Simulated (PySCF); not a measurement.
## Excitation energy of Ra by level of theory

Ra [Rn] 7s2 (1S) → Ra [Rn] 7s1 8s1 (3S), as a difference of total energies. Calculation: PySCF 2.14, in aug-cc-pwCVTZ-X2C; scalar relativity by spin-free X2C-1e. The calculations carry no spin-orbit coupling.

```
method  excitation energy (eV)  error (eV)
   UHF                   2.524      -0.793
  TPSS                   3.110      -0.207
 B3LYP                   3.299      -0.018
```

Reference: 3.317 eV (measured; NIST levels).
